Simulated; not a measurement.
Two isomers of C3H9NSi: A = `C/C(N)=C\[SiH3]`, B = `C/N=C(\C)[SiH3]`.

Gas-phase electronic energies from the program, PBE0-D4/def2-TZVP geometries. CCSD(T)/CBS adds triple-zeta CCSD(T) − MP2 to the extrapolated MP2 energy (def2 sets, frozen cores). Double bonds are as drawn, so ΔE can hold a change between cis and trans. Functionals use def2-TZVPP. B3LYP here is the variant with VWN-RPA as its local correlation; programs differ in this. One conformer a species, not always the lowest.

Q: Which is lower in electronic energy at CCSD(T)/CBS, and by how much? (Best estimate.)

A: the program gave: A, by 12.8 kcal/mol.

Q: Give E(B) − E(A) in kcal/mol with CCSD/def2-TZVPP, PBE-D4, MP2/def2-TZVPP, CCSD(T)/def2-TZVPP, B3LYP-D4, PBE0-D4, HF/def2-TZVPP. (An estimate is asked.)

A: the program gave: CCSD/def2-TZVPP 12.2, PBE-D4 13.6, MP2/def2-TZVPP 13.5, CCSD(T)/def2-TZVPP 11.9, B3LYP-D4 13.2, PBE0-D4 14.8, HF/def2-TZVPP 13.1. None reverses the order clearly.

Largest T1 diagnostic: 0.012.

From PBE to PBE0 (25 % exact exchange), in def2-TZVPP and without D4, E(B) − E(A) moves by +1.2 kcal/mol.

Wall times of runs on species here (14 atoms): PBE-D4/def2-TZVPP single point (2 runs), 3.1 to 4.6 s each; PBE0-D4/def2-TZVP vibrational analysis, 4.8 min. They ran on 4 threads of Arm Neoverse V1 (where recorded). Some hosts were shared, so the times are rough. The program was a development build.
